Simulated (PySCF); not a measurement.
A calculated (TPSS, PySCF 2.14, ANO-RCC-VTZP, the spin-free X2C one-electron Hamiltonian (Gaussian nucleus)) atom or ion has these occupied shells.

| shell | electrons | orbital energy (eV) | rms radius, mean of both spins (bohr) |
| --- | --- | --- | --- |
| 1s α | 1 | -118521.6 | 0.0150 |
| 1s β | 1 | -118521.6 | 0.0150 |
| 2s α | 1 | -22246.2 | 0.0609 |
| 2s β | 1 | -22246.1 | 0.0609 |
| 2p α | 3 | -18578.2 | 0.0575 |
| 2p β | 3 | -18578.2 | 0.0575 |
| 3s α | 1 | -5641.8 | 0.155 |
| 3s β | 1 | -5641.5 | 0.155 |
| 3p α | 3 | -4619.7 | 0.160 |
| 3p β | 3 | -4619.4 | 0.160 |
| 3d α | 5 | -3677.3 | 0.147 |
| 3d β | 5 | -3677.0 | 0.147 |
| 4s α | 1 | -1449.5 | 0.335 |
| 4s β | 1 | -1449.2 | 0.335 |
| 4p α | 3 | -1113.1 | 0.360 |
| 4p β | 3 | -1112.9 | 0.360 |
| 4d α | 5 | -758.76 | 0.378 |
| 4d β | 5 | -758.55 | 0.378 |
| 4f α | 7 | -395.49 | 0.376 |
| 4f β | 7 | -395.11 | 0.376 |
| 5s α | 1 | -324.35 | 0.693 |
| 5s β | 1 | -323.29 | 0.693 |
| 5p α | 3 | -219.59 | 0.777 |
| 5p β | 3 | -218.05 | 0.777 |
| 5d α | 5 | -105.03 | 0.920 |
| 5d β | 5 | -102.88 | 0.920 |
| 6s α | 1 | -50.278 | 1.53 |
| 6s β | 1 | -47.902 | 1.53 |
| 6p α | 3 | -24.851 | 1.89 |
| 6p β | 3 | -22.864 | 1.89 |
| 5f α | 4 | -5.157 | 1.55 |
| 7s α | 1 | -4.337 | 4.29 |
| 7s β | 1 | -3.751 | 4.29 |
| 6d α | 1 | -2.910 | 3.35 |

Q: Name the element and its charge.

A: Np (neptunium, neutral), in [Rn] 5f4 6d1 7s2, one real determinant.
